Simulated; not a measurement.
# Molecular dynamics of Na

Input file:

```yaml
accuracy: low
crystal:
  lattice:
    - [8.73309, 0.0, 0.0]
    - [0.0, 8.73309, 0.0]
    - [0.0, 0.0, 8.73309]
  atoms:
    - { symbol: Na, position: [0.0, 0.0, 0.0] }
    - { symbol: Na, position: [0.5, 0.0, 0.0] }
    - { symbol: Na, position: [0.0, 0.5, 0.0] }
    - { symbol: Na, position: [0.0, 0.0, 0.5] }
    - { symbol: Na, position: [0.25, 0.25, 0.25] }
    - { symbol: Na, position: [0.5, 0.5, 0.0] }
    - { symbol: Na, position: [0.5, 0.0, 0.5] }
    - { symbol: Na, position: [0.75, 0.25, 0.25] }
    - { symbol: Na, position: [0.0, 0.5, 0.5] }
    - { symbol: Na, position: [0.25, 0.75, 0.25] }
    - { symbol: Na, position: [0.25, 0.25, 0.75] }
    - { symbol: Na, position: [0.5, 0.5, 0.5] }
    - { symbol: Na, position: [0.75, 0.75, 0.25] }
    - { symbol: Na, position: [0.75, 0.25, 0.75] }
    - { symbol: Na, position: [0.25, 0.75, 0.75] }
    - { symbol: Na, position: [0.75, 0.75, 0.75] }
basis:
  ecutwfc: 420.0
kpoints:
  mp_grid: { grid: [1, 1, 1] }
hamiltonian:
  xc: pbe
scf:
  occupations: { method: fermi_dirac, width: 0.1 }
  lower_state_search: "off"
md:
  timestep: 3.0
  n_steps: 590
  ensemble: nvt_langevin
  temperature: 300.0
  initial_velocities: maxwell_boltzmann
  seed: 514080
  friction: 0.02
  temperature_schedule: [{ n_steps: 590, end_temperature: 900.0 }]
```

Command:

```bash
$ dft run input.yaml --threads 1 --pin off --max-ram 3072MiB --backend cpu --events-out ev --progress --plain --runs-dir out
```

It starts from a structure without forces on its atoms.

Output, in part (step lines):

```
md step     0: t =     0.00 fs  T =   281.3 K (target 300.0 K)  F+E_penalty+E_count = -23780.96682947 eV  E_kin = 0.581670 eV  (6 SCF iters)
md step     1: t =     3.00 fs  T =   277.4 K (target 300.5 K)  F+E_penalty+E_count = -23780.96570800 eV  E_kin = 0.573722 eV  (6 SCF iters)
md step     2: t =     6.00 fs  T =   268.7 K (target 301.5 K)  F+E_penalty+E_count = -23780.96247062 eV  E_kin = 0.555773 eV  (6 SCF iters)
md step     3: t =     9.00 fs  T =   250.3 K (target 302.5 K)  F+E_penalty+E_count = -23780.95755086 eV  E_kin = 0.517582 eV  (6 SCF iters)
md step     4: t =    12.00 fs  T =   206.9 K (target 303.6 K)  F+E_penalty+E_count = -23780.95149278 eV  E_kin = 0.427978 eV  (6 SCF iters)
md step     5: t =    15.00 fs  T =   209.1 K (target 304.6 K)  F+E_penalty+E_count = -23780.94451148 eV  E_kin = 0.432542 eV  (4 SCF iters)
md step     6: t =    18.00 fs  T =   216.8 K (target 305.6 K)  F+E_penalty+E_count = -23780.93645867 eV  E_kin = 0.448354 eV  (5 SCF iters)
md step     7: t =    21.00 fs  T =   218.5 K (target 306.6 K)  F+E_penalty+E_count = -23780.92752757 eV  E_kin = 0.451885 eV  (5 SCF iters)
[... lines left out ...]
md step   589: t =  1767.00 fs  T =  1069.2 K (target 898.5 K)  F+E_penalty+E_count = -23779.29169763 eV  E_kin = 2.211306 eV  (6 SCF iters)
md step   590: t =  1770.00 fs  T =   876.4 K (target 899.5 K)  F+E_penalty+E_count = -23779.30639352 eV  E_kin = 1.812574 eV  (7 SCF iters)
```

The steps, from the saved trajectory:

| time (fs) | T (K) | potential energy less start (eV) |
| --- | --- | --- |
| 0.0 | 281 | 0.000 |
| 57.0 | 196 | 0.214 |
| 114.0 | 318 | 0.382 |
| 171.0 | 285 | 0.532 |
| 228.0 | 296 | 0.626 |
| 285.0 | 510 | 0.585 |
| 342.0 | 294 | 0.585 |
| 399.0 | 494 | 0.671 |
| 456.0 | 397 | 0.724 |
| 513.0 | 437 | 1.223 |
| 570.0 | 657 | 0.986 |
| 627.0 | 581 | 1.444 |
| 684.0 | 393 | 1.159 |
| 741.0 | 581 | 1.095 |
| 798.0 | 717 | 1.084 |
| 855.0 | 458 | 0.911 |
| 912.0 | 518 | 1.241 |
| 969.0 | 689 | 1.428 |
| 1026.0 | 523 | 1.627 |
| 1083.0 | 894 | 1.192 |
| 1140.0 | 763 | 0.995 |
| 1197.0 | 631 | 0.985 |
| 1254.0 | 663 | 0.990 |
| 1311.0 | 398 | 1.318 |
| 1368.0 | 851 | 1.358 |
| 1425.0 | 639 | 1.791 |
| 1482.0 | 684 | 1.715 |
| 1539.0 | 569 | 1.752 |
| 1596.0 | 837 | 1.491 |
| 1653.0 | 969 | 2.070 |
| 1710.0 | 1035 | 1.844 |
| 1767.0 | 1069 | 1.675 |

All steps were run. The schedule's set-point averaged 750 K over the second half and the system 723 K. A run of 1.8 ps of so small a system gives no equilibrium averages. Limits of this set-up: coarse k mesh, low accuracy level.

Mean squared displacements from the first frame to the last, about the centre of mass: Na 0.61 Å².

Last frame:

```xyz
16
Lattice="8.7331 0.0000 0.0000 0.0000 8.7331 0.0000 0.0000 0.0000 8.7331" Properties=species:S:1:pos:R:3
Na -0.472 0.653 -0.046
Na 4.161 -0.569 0.462
Na 1.014 3.911 -0.070
Na -0.319 -0.067 4.240
Na 2.121 1.914 1.502
Na 5.412 4.134 -0.772
Na 4.665 -0.001 3.573
Na 6.384 2.962 1.788
Na -0.216 4.771 4.555
Na 2.035 6.191 2.475
Na 1.829 1.729 6.550
Na 4.645 4.880 4.210
Na 7.151 6.230 1.275
Na 6.381 1.613 6.112
Na 2.169 6.928 6.401
Na 5.969 7.042 6.998
```

Run time: 30 min on 1 CPU thread of a shared host.
